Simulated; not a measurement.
Reactions of C₂H₈SSi₂ (`C=C(S)[SiH2][SiH3]`).

Program: an electronic-structure code. Geometries: PBE0-D4/def2-TZVP. ΔE: electronic, gas phase. CBS: MP2 limit from def2 TZ/QZ plus the TZ coupled-cluster correction, frozen cores. This one scheme is used for every species. Functionals use def2-TZVPP. B3LYP here is the variant with VWN-RPA as its local correlation; programs differ in this. def2 core potentials past Kr. For Sn outer-core shells are correlated without core-valence functions, which leaves a few kJ/mol of doubt a bond. One conformer a species, not always the lowest.

| reaction | HF/CBS(def2) (kJ/mol) | PBE0-D4 (kJ/mol) | B3LYP-D4 (kJ/mol) | CCSD/CBS(def2) (kJ/mol) | CCSD(T)/CBS(def2) (kJ/mol) |
| --- | --- | --- | --- | --- | --- |
| `C=C(S)[SiH2][SiH3]` → `[SiH3]C[SiH2]C=S` | -28 | -15 | -22 | -30 | -30 |
| `C=C(S)[SiH2][SiH3]` + `OBO` → `OBO[SiH2][SiH3]` + `C=CS` | -104 | -69 | -78 | -81 | -76 |
| `C=C(S)[SiH2][SiH3]` + `C[O][SnH]([OH])[Cl]` → `C[O][SnH]([Cl])[O][SiH3]` + `C=C([SiH3])S` | -133 | -83 | -101 | -107 | -104 |
| `C=C(S)[SiH2][SiH3]` + NH₃ → `N[SiH2][SiH3]` + `C=CS` | -56 | -30 | -33 | -36 | -31 |
| `C=C(S)[SiH2][SiH3]` + `N[SiH2]S` → `[SiH3]N[SiH2]S` + `C=C([SiH3])S` | -74 | -40 | -53 | -57 | -55 |
| `C=C(S)[SiH2][SiH3]` + NH₃ → `C=C(N)[SiH2][SiH3]` + H₂S | 1 | 8 | 8 | 12 | 14 |
| `C=C(S)[SiH2][SiH3]` → `S[SiH]1C[SiH2]C1` | -190 | -214 | -188 | -209 | -207 |
| `C=C(S)[SiH2][SiH3]` + `CBO` → `CBO[SiH2][SiH3]` + `C=CS` | -95 | -60 | -70 | -72 | -67 |
| `C=C(S)[SiH2][SiH3]` + `[NH2][AlH2]` → `[AlH2][NH][SiH3]` + `C=C([SiH3])S` | -70 | -35 | -46 | -51 | -49 |
| `C=C(S)[SiH2][SiH3]` + `CSS` → `CSS[SiH2][SiH3]` + `C=CS` | -57 | -59 | -57 | -57 | -57 |

Largest T1 diagnostic: 0.014, for `[SiH3]C[SiH2]C=S`.

Wall-clock times of runs on species here (3 to 14 atoms): PBE0-D4/def2-TZVPP single point (21 runs), 0.25 to 8 s each on 2 to 4 threads, plus one NVIDIA H100 GPU for one of the runs; PBE0-D4/def2-TZVP vibrational analysis (13 runs), 2.9 s to 4.1 min each on 2 to 4 threads. They ran on various AMD EPYC, Arm Neoverse and Intel Xeon processors (where recorded). Some hosts and some GPUs were shared, and the program was a development build.
